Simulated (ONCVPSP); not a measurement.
## gadolinium (Gd): ONCV pseudisation with PBEsol, scalar-relativistic reference atom.

The input file (ONCVPSP 4.0.1):

```
# ATOM AND REFERENCE CONFIGURATION
# atsym  z   nc   nv     iexc    psfile
  Gd 64.00    9    5  -116133      upf
#
#   n    l    f
    1    0    2.00
    2    0    2.00
    2    1    6.00
    3    0    2.00
    3    1    6.00
    3    2   10.00
    4    0    2.00
    4    1    6.00
    4    2   10.00
    4    3    7.00
    5    0    2.00
    5    1    6.00
    5    2    1.00
    6    0    0.50
#
# PSEUDOPOTENTIAL AND OPTIMIZATION
# lmax
    3
#
#   l,   rc,      ep,       ncon, nbas, qcut
    0    2.45    0.00    3    6    5.60
    1    2.05    0.00    4    9    8.40
    2    2.90    0.00    4    8    5.70
    3    0.80    0.00    5    9   23.20
#
# LOCAL POTENTIAL
# lloc, lpopt,  rc(5),   dvloc0
    3    5    0.80    0.00
#
# VANDERBILT-KLEINMAN-BYLANDER PROJECTORs
# l, nproj, debl
    0    2    2.80
    1    2    0.80
    2    2    1.00
    3    0    1.10
#
# MODEL CORE CHARGE
# icmod, fcfact, rcfact
    0    0.00    0.00
#
# LOG DERIVATIVE ANALYSIS
# epsh1, epsh2, depsh
   -4.00    5.00    0.02
#
# OUTPUT GRID
# rlmax, drl
    6.00    0.01
#
# TEST CONFIGURATIONS
# ncnf
    4
# nvcnf
#   n    l    f
    5
    4    3    7.00
    5    0    2.00
    5    1    6.00
    5    2    1.00
    6    0    2.00
#
    5
    4    3    7.00
    5    0    2.00
    5    1    6.00
    5    2    1.00
    6    0    1.00
#
    5
    4    3    7.00
    5    0    2.00
    5    1    6.00
    5    2    1.00
    6    0    0.00
#
    5
    4    3    6.00
    5    0    2.00
    5    1    6.00
    5    2    1.00
    6    0    2.00
#
```

Command:

```bash
oncvpsp.x < Gd.dat > Gd.out
```

The program printed (shortened: citation, most of the input echo, consistency checks and plot data are left out):

```
ONCVPSP  (Optimized Norm-Conservinng Vanderbilt PSeudopotential)
scalar-relativistic version 4.0.1

#   n    l    f        energy (Ha)
    1    0    2.00    -1.8409222E+03
    2    0    2.00    -3.0427791E+02
    2    1    6.00    -2.7083850E+02
    3    0    2.00    -6.7732196E+01
    3    1    6.00    -5.7374876E+01
    3    2   10.00    -4.3698880E+01
    4    0    2.00    -1.3925785E+01
    4    1    6.00    -1.0511358E+01
    4    2   10.00    -5.7895306E+00
    4    3    7.00    -6.8609175E-01
    5    0    2.00    -2.1944823E+00
    5    1    6.00    -1.3669933E+00
    5    2    1.00    -4.2973776E-01
    6    0    0.50    -4.4219006E-01

Reference configufation results
  iterations    29
  all-electron total energy (Ha)   -1.12668347D+04

Begin loop to  construct optimized pseudo wave functions
and semi-local pseudopoentials for all angular momenta

Calculating optimized projector #   1

 for l=   0

    Fraction of norm inside rc  0.982232
    Optimizing pswf for qcut=   5.60 a_B^-1,  ecut=  15.66 Ha
    Residual kinetic energy error=  2.79D-07 Ha

    Energy error per electron        Cutoff
         Ha          eV             Ha
         0.01000     0.27211        5.32
         0.00100     0.02721        9.22
         0.00010     0.00272       11.50
         0.00001     0.00027       13.26

Calculating optimized projector #   2

 for l=   0

    Fraction of norm inside rc  0.154582
    Optimizing pswf for qcut=   5.60 a_B^-1,  ecut=  15.66 Ha
    Residual kinetic energy error=  3.13D-07 Ha

    Energy error per electron        Cutoff
         Ha          eV             Ha
         0.01000     0.27211        2.99
         0.00100     0.02721        8.80
         0.00010     0.00272       11.35
         0.00001     0.00027       13.22

WARNING wellstate: negative energy specified for n= 6 l=  1
WARNING scattering state with energy  0.25000000
WARNING will be used for the first projector

   Wellstate for l =  1  n =  7
     eigenvalue =   0.2500
     asymptotic potential =   0.7500
     half-point radius =  6.3422

Calculating optimized projector #   1

 for l=   1

    Fraction of norm inside rc  0.832054
    Optimizing pswf for qcut=   8.39 a_B^-1,  ecut=  35.19 Ha
    Residual kinetic energy error=  3.60D-09 Ha

    Energy error per electron        Cutoff
         Ha          eV             Ha
         0.01000     0.27211       12.55
         0.00100     0.02721       18.24
         0.00010     0.00272       22.56
         0.00001     0.00027       25.97

Calculating optimized projector #   2

 for l=   1

    Fraction of norm inside rc  0.053242
    Optimizing pswf for qcut=   8.39 a_B^-1,  ecut=  35.19 Ha
    Residual kinetic energy error=  2.44D-09 Ha

    Energy error per electron        Cutoff
         Ha          eV             Ha
         0.01000     0.27211        5.45
         0.00100     0.02721       16.15
         0.00010     0.00272       21.47
         0.00001     0.00027       25.45

   Wellstate for l =  2  n =  7
     eigenvalue =   0.5703
     asymptotic potential =   1.0703
     half-point radius =  6.3032

Calculating optimized projector #   1

 for l=   2

    Fraction of norm inside rc  0.724861
    Optimizing pswf for qcut=   5.70 a_B^-1,  ecut=  16.24 Ha
    Residual kinetic energy error=  1.08D-08 Ha

    Energy error per electron        Cutoff
         Ha          eV             Ha
         0.01000     0.27211        6.26
         0.00100     0.02721        8.67
         0.00010     0.00272       10.74
         0.00001     0.00027       12.51

Calculating optimized projector #   2

 for l=   2

    Fraction of norm inside rc  0.135685
    Optimizing pswf for qcut=   5.70 a_B^-1,  ecut=  16.24 Ha
    Residual kinetic energy error=  1.77D-08 Ha

    Energy error per electron        Cutoff
         Ha          eV             Ha
         0.01000     0.27211        6.32
         0.00100     0.02721        8.78
         0.00010     0.00272       10.90
         0.00001     0.00027       12.69

Calculating optimized projector #   1

 for l=   3

    Fraction of norm inside rc  0.550804
    Optimizing pswf for qcut=  23.18 a_B^-1,  ecut= 268.73 Ha
    Residual kinetic energy error=  2.84D-06 Ha

    Energy error per electron        Cutoff
         Ha          eV             Ha
         0.01000     0.27211      184.64
         0.00100     0.02721      215.00
         0.00010     0.00272      238.58
         0.00001     0.00027      256.94

Construct Vanderbilt / Kleinmman-Bylander projectors

B matrix Hermiticity error, ll=   0
   1   2    1.7366E-04

  Orthonormal projector coefficients  3.8340E+01  9.7690E-01

B matrix Hermiticity error, ll=   1
   1   2   -1.2397E-04

  Orthonormal projector coefficients  1.9832E+01  1.0305E+00

B matrix Hermiticity error, ll=   2
   1   2   -5.2274E-05

  Orthonormal projector coefficients  1.0927E+01  5.3541E-01

Pseudoatom total energy -110.122603

Diagnostic tests using Vanderbilt-Kleinman-Bylander pseudopotentials
  1 or more projectors used as specified by nproj input data

   l    rcore       rmatch      e in        delta e   norm test  slope test

   0   2.4553716   2.5299220  -2.1944823   0.0000007   1.0001770   1.0001648
   0   2.4553716   2.5299220  -0.4421901   0.0000032   1.0000270   0.9999974

   1   2.0520022   2.1143054  -1.3669933  -0.0000022   1.0000952   1.0001036
   1   2.0520022   2.1143054   0.2500000   0.0000116   1.0002577   1.0002577

   2   2.9030913   2.9912354  -0.4297378  -0.0000001   1.0000364   1.0000420
   2   2.9030913   2.9912354   0.5702622   0.0000082   1.0001206   1.0001206

   3   0.8022225   0.8265797  -0.6860918   0.0001989   1.0000389   0.9998260

 Testing for bound ghosts
   n   l    E NL Schr. Eq   E Basis Diag.   E Cutoff

       0                      -43.265342     21.51  WARNING - GHOST(-)
       0                       -4.488055     21.51  WARNING - GHOST(-)
   1   0       -2.194482       -2.192432     21.51
   2   0       -0.442187       -0.437003     21.51

       1                      -31.340907     94.04  WARNING - GHOST(-)
   2   1       -1.366996       -1.366904     94.04

       2                      -10.693689     40.90  WARNING - GHOST(-)
   3   2       -0.429738       -0.429542     40.90

 Testing for highly-localized positive-energy ghosts
       l    <radius>/rc     E Basis Diag.   E Cutoff

Test configuration 0

   n   l     f        eae           eps        diff
   1   0  2.0000-1840.92216697
   2   0  2.0000 -304.27790755
   2   1  6.0000 -270.83850343
   3   0  2.0000  -67.73219577
   3   1  6.0000  -57.37487621
   3   2 10.0000  -43.69887973
   4   0  2.0000  -13.92578477
   4   1  6.0000  -10.51135785
   4   2 10.0000   -5.78953057
   4   3  7.0000   -0.68609175   -0.68589283    1.99D-04
   5   0  2.0000   -2.19448232   -2.19448158    7.36D-07
   5   1  6.0000   -1.36699333   -1.36699557   -2.24D-06
   5   2  1.0000   -0.42973776   -0.42973783   -7.85D-08
   6   0  0.5000   -0.44219006   -0.44218690    3.16D-06

    Total energies and differences
      AE_ref= -1.12668347D+04  AE_tst= -1.12668347D+04  dif=  0.00D+00
      PS_ref= -1.10122603D+02  PS_tst= -1.10122603D+02  dif= -7.11D-14
      PSP excitation error=  7.11D-14

Test configuration 1

   n   l     f        eae           eps        diff
   1   0  2.0000-1840.55421972
   2   0  2.0000 -303.91189634
   2   1  6.0000 -270.47236831
   3   0  2.0000  -67.36687445
   3   1  6.0000  -57.00953919
   3   2 10.0000  -43.33354473
   4   0  2.0000  -13.56030274
   4   1  6.0000  -10.14583502
   4   2 10.0000   -5.42402273
   4   3  7.0000   -0.32090848   -0.31861097    2.30D-03
   5   0  2.0000   -1.82886041   -1.82840769    4.53D-04
   5   1  6.0000   -1.00234872   -1.00254434   -1.96D-04
   5   2  1.0000   -0.09388833   -0.09406727   -1.79D-04
   6   0  2.0000   -0.15246385   -0.15241707    4.68D-05

    Total energies and differences
      AE_ref= -1.12668347D+04  AE_tst= -1.12672757D+04  dif= -4.41D-01
      PS_ref= -1.10122603D+02  PS_tst= -1.10563743D+02  dif= -4.41D-01
      PSP excitation error=  7.18D-05

Test configuration 2

   n   l     f        eae           eps        diff
   1   0  2.0000-1840.78921676
   2   0  2.0000 -304.14575020
   2   1  6.0000 -270.70629258
   3   0  2.0000  -67.60039839
   3   1  6.0000  -57.24307135
   3   2 10.0000  -43.56706461
   4   0  2.0000  -13.79391505
   4   1  6.0000  -10.37946478
   4   2 10.0000   -5.65763261
   4   3  7.0000   -0.55436246   -0.55330855    1.05D-03
   5   0  2.0000   -2.06258721   -2.06241179    1.75D-04
   5   1  6.0000   -1.23573325   -1.23580788   -7.46D-05
   5   2  1.0000   -0.30995703   -0.31003685   -7.98D-05
   6   0  1.0000   -0.34166530   -0.34164041    2.49D-05

    Total energies and differences
      AE_ref= -1.12668347D+04  AE_tst= -1.12670305D+04  dif= -1.96D-01
      PS_ref= -1.10122603D+02  PS_tst= -1.10318441D+02  dif= -1.96D-01
      PSP excitation error=  4.46D-05

Test configuration 3

   n   l     f        eae           eps        diff
   1   0  2.0000-1841.06429095
   2   0  2.0000 -304.41909003
   2   1  6.0000 -270.97975132
   3   0  2.0000  -67.87287463
   3   1  6.0000  -57.51556492
   3   2 10.0000  -43.83959172
   4   0  2.0000  -14.06657003
   4   1  6.0000  -10.65217943
   4   2 10.0000   -5.93037262
   4   3  7.0000   -0.82668839   -0.82753260   -8.44D-04
   5   0  2.0000   -2.33525183   -2.33545060   -1.99D-04
   5   1  6.0000   -1.50664037   -1.50656798    7.24D-05
   5   2  1.0000   -0.55634277   -0.55624212    1.01D-04

    Total energies and differences
      AE_ref= -1.12668347D+04  AE_tst= -1.12665878D+04  dif=  2.47D-01
      PS_ref= -1.10122603D+02  PS_tst= -1.09875634D+02  dif=  2.47D-01
      PSP excitation error= -7.08D-05

Test configuration 4

   n   l     f        eae           eps        diff
   1   0  2.0000-1841.15278061
   2   0  2.0000 -304.53719722
   2   1  6.0000 -271.09373708
   3   0  2.0000  -68.02955419
   3   1  6.0000  -57.67138008
   3   2 10.0000  -43.99203451
   4   0  2.0000  -14.19687084
   4   1  6.0000  -10.77467085
   4   2 10.0000   -6.04039462
   4   3  6.0000   -0.89463367   -0.90420968   -9.58D-03
   5   0  2.0000   -2.29008291   -2.30926543   -1.92D-02
   5   1  6.0000   -1.42798546   -1.42395622    4.03D-03
   5   2  1.0000   -0.41886939   -0.41474832    4.12D-03
   6   0  2.0000   -0.39613747   -0.39768737   -1.55D-03

    Total energies and differences
      AE_ref= -1.12668347D+04  AE_tst= -1.12666776D+04  dif=  1.57D-01
      PS_ref= -1.10122603D+02  PS_tst= -1.09964418D+02  dif=  1.58D-01
      PSP excitation error= -1.09D-03
```

Note: ghosts flagged at negative energy: s at -1177.3 eV, s at -122.1 eV, p at -852.8 eV, d at -291.0 eV; no localised positive-energy state flagged. A true bound ghost makes a file unfit for plane-wave use.

The run took about 5.1 s on one core of a shared server CPU.
